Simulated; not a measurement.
Species: CSi2 (charge -1, doublet). SMILES of the parent species: [Si]=C=[Si]
Structure (B3LYP-D3(BJ)/def2-TZVP minimum search):
```
C
Si 1 1.7136
Si 1 1.7136 2 180.00
```
Charge -1, spin multiplicity 2. The state is ²Πg, run unrestricted with the unpaired electron in one of the two πg orbitals.

### Question
Give the harmonic wavenumbers at B3LYP-D3(BJ)/def2-TZVP (finite differences of forces, unscaled).

### Answer
116, 219, 554, 1163 cm⁻¹. Zero-point energy 2.9 kcal/mol. The two lowest are the two components of the bend, which are not degenerate in this Π state (Renner–Teller splitting); they are treated here as separate harmonic modes.

### Question
From these and the geometry, give the ideal-gas thermochemistry at 298.15 K and 1 atm (rigid rotor, harmonic oscillator).

### Answer
Point group D∞h, rotational symmetry number 2. Rotational constants 3.064, 3.064 GHz. S(trans) 38.58, S(rot) 15.74, S(vib) 5.72, S(elec, spin only) 1.38, S 61.4 cal/(mol K). H(298) - H(0) 2.98 kcal/mol; G - E(el) -12.4 kcal/mol. The orbital degeneracy of the ²Πg state, its spin–orbit splitting and vibronic coupling are left out.
